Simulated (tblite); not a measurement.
Species: C4H11F3OSi2.
Numbering: `[CH3:1][O:2][Si@@H:3]([C@H:4]([CH3:5])[SiH3:6])[C:7]([F:8])([F:9])[F:10]` (hydrogens: H11, H12, H13 on C1; H14 on Si3; H15 on C4; H16, H17, H18 on C5; H19, H20, H21 on Si6)

Computed with GFN2-xTB (tblite), gas phase: L-BFGS steps from a force-field or distance-geometry start until the largest atomic force falls under 0.01 eV/Å.

Step 43: E = -977.8800 eV
```
atom  x, y, z in Å  |  force x, y, z in eV/Å
C1      2.9974   -0.7945    0.4232   -0.013   0.002   0.010
O2      1.9887    0.1747    0.5295    0.025  -0.038  -0.009
Si3     0.6717    0.4665   -0.3569   -0.025   0.055  -0.023
C4     -0.7835   -0.7495   -0.1969   -0.005  -0.019  -0.019
C5     -1.4186   -1.0632   -1.5604   -0.039  -0.001  -0.011
Si6    -2.1805   -0.2438    1.0311    0.007  -0.022  -0.039
C7      0.2479    2.1970    0.4180    0.025  -0.054  -0.022
F8     -0.7476    2.8378   -0.2369    0.029  -0.056   0.024
F9     -0.1477    2.1310    1.7073    0.016   0.048  -0.053
F10     1.2986    3.0383    0.3913   -0.040   0.031   0.018
H11     3.1251   -1.1308   -0.6066   -0.061   0.003   0.000
H12     2.7547   -1.6519    1.0538    0.007   0.006  -0.008
H13     3.9296   -0.3419    0.7631   -0.021  -0.016   0.047
H14     1.0251    0.7215   -1.7566   -0.018   0.043  -0.006
H15    -0.3642   -1.6895    0.1764    0.021  -0.031   0.038
H16    -2.1860   -1.8253   -1.4492   -0.020  -0.034   0.002
H17    -0.6886   -1.4296   -2.2807    0.044   0.026   0.045
H18    -1.8908   -0.1800   -1.9800    0.014   0.059  -0.014
H19    -1.6949   -0.2340    2.4065    0.055  -0.013   0.012
H20    -3.2252   -1.2683    0.8907    0.014   0.016   0.023
H21    -2.7198    1.0525    0.6329   -0.014  -0.004  -0.015
```

Step 44: E = -977.8813 eV
```
atom  x, y, z in Å  |  force x, y, z in eV/Å
C1      2.9932   -0.7935    0.4267   -0.006  -0.004  -0.002
O2      1.9890    0.1802    0.5250    0.009  -0.024  -0.020
Si3     0.6711    0.4711   -0.3614   -0.018  -0.017  -0.026
C4     -0.7823   -0.7493   -0.1997    0.007  -0.022  -0.021
C5     -1.4186   -1.0643   -1.5631   -0.036   0.011   0.000
Si6    -2.1776   -0.2456    1.0334    0.051  -0.015  -0.053
C7      0.2494    2.1957    0.4189    0.020  -0.021  -0.023
F8     -0.7466    2.8368   -0.2332   -0.004  -0.036   0.000
F9     -0.1449    2.1290    1.7076    0.011   0.036  -0.019
F10     1.2987    3.0382    0.3921   -0.018   0.041   0.018
H11     3.1244   -1.1327   -0.6015   -0.063  -0.005  -0.011
H12     2.7429   -1.6479    1.0579    0.009  -0.002  -0.003
H13     3.9268   -0.3456    0.7685   -0.022  -0.009   0.057
H14     1.0182    0.7276   -1.7630   -0.014   0.042   0.010
H15    -0.3605   -1.6890    0.1734    0.015  -0.014   0.029
H16    -2.1911   -1.8205   -1.4482   -0.021  -0.032  -0.005
H17    -0.6922   -1.4377   -2.2839    0.050   0.023   0.065
H18    -1.8832   -0.1787   -1.9864    0.002   0.056  -0.007
H19    -1.6859   -0.2347    2.4071    0.049  -0.008   0.002
H20    -3.2208   -1.2699    0.8988   -0.006  -0.008   0.019
H21    -2.7190    1.0478    0.6306   -0.018   0.008  -0.009
```

Step 45: E = -977.8824 eV
```
atom  x, y, z in Å  |  force x, y, z in eV/Å
C1      2.9892   -0.7927    0.4294    0.000  -0.012  -0.010
O2      1.9892    0.1849    0.5206   -0.014  -0.005  -0.025
Si3     0.6701    0.4746   -0.3654   -0.001  -0.077  -0.022
C4     -0.7811   -0.7501   -0.2025    0.018  -0.021  -0.016
C5     -1.4191   -1.0650   -1.5657   -0.021   0.019   0.010
Si6    -2.1739   -0.2476    1.0346    0.073  -0.002  -0.043
C7      0.2509    2.1945    0.4194    0.012   0.019  -0.014
F8     -0.7459    2.8355   -0.2296   -0.034  -0.017  -0.031
F9     -0.1423    2.1282    1.7076    0.007   0.016   0.018
F10     1.2983    3.0388    0.3930    0.005   0.045   0.010
H11     3.1220   -1.1344   -0.5974   -0.054  -0.012  -0.020
H12     2.7325   -1.6444    1.0610    0.007  -0.013   0.005
H13     3.9237   -0.3493    0.7743   -0.022  -0.003   0.055
H14     1.0122    0.7332   -1.7680   -0.011   0.041   0.015
H15    -0.3571   -1.6894    0.1712    0.007   0.004   0.013
H16    -2.1959   -1.8168   -1.4482   -0.017  -0.019  -0.016
H17    -0.6941   -1.4440   -2.2851    0.047   0.018   0.070
H18    -1.8760   -0.1766   -1.9923   -0.007   0.038   0.005
H19    -1.6767   -0.2349    2.4074    0.042  -0.006  -0.018
H20    -3.2169   -1.2713    0.9066   -0.018  -0.025   0.015
H21    -2.7177    1.0438    0.6287   -0.018   0.011  -0.003
```

Task: Estimate the geometry and energy of step 46. (The exact step hangs on the optimiser's Hessian estimate; all steps are aligned on step 45, rigid shifts and turns removed.)

Result: E = -977.8837 eV, largest force 0.107 eV/Å
```
atom  x, y, z in Å  |  force x, y, z in eV/Å
C1      2.9846   -0.7921    0.4319    0.003  -0.023  -0.016
O2      1.9892    0.1896    0.5161   -0.036   0.014  -0.022
Si3     0.6685    0.4768   -0.3690    0.017  -0.105  -0.010
C4     -0.7798   -0.7523   -0.2055    0.025  -0.013  -0.003
C5     -1.4198   -1.0654   -1.5684    0.002   0.023   0.017
Si6    -2.1686   -0.2499    1.0353    0.067   0.013  -0.017
C7      0.2522    2.1934    0.4198    0.000   0.053  -0.002
F8     -0.7464    2.8330   -0.2266   -0.056   0.002  -0.061
F9     -0.1399    2.1292    1.7076    0.004  -0.008   0.051
F10     1.2975    3.0403    0.3935    0.020   0.042  -0.004
H11     3.1171   -1.1360   -0.5940   -0.032  -0.019  -0.025
H12     2.7214   -1.6412    1.0637    0.001  -0.027   0.013
H13     3.9199   -0.3536    0.7810   -0.023   0.002   0.042
H14     1.0057    0.7393   -1.7722   -0.007   0.038   0.017
H15    -0.3538   -1.6911    0.1691    0.000   0.016  -0.007
H16    -2.2003   -1.8136   -1.4501   -0.013   0.001  -0.025
H17    -0.6940   -1.4489   -2.2846    0.040   0.009   0.061
H18    -1.8680   -0.1734   -1.9983   -0.016   0.012   0.021
H19    -1.6657   -0.2347    2.4076    0.032  -0.003  -0.044
H20    -3.2135   -1.2724    0.9162   -0.015  -0.031   0.011
H21    -2.7153    1.0398    0.6263   -0.014   0.005   0.003
```

The energy changes by -0.0014 eV. The first-order estimate −F·Δx gives -0.0018 eV and the mean of the old and new forces, exact on a quadratic surface, -0.0014 eV. The step makes an angle of 74° with the force vector and moves no atom by more than 0.012 Å.

What follows is the cost of the whole relaxation. The run took 3.3 s wall on an AMD EPYC 7R13 with one thread, no GPU, shared host.
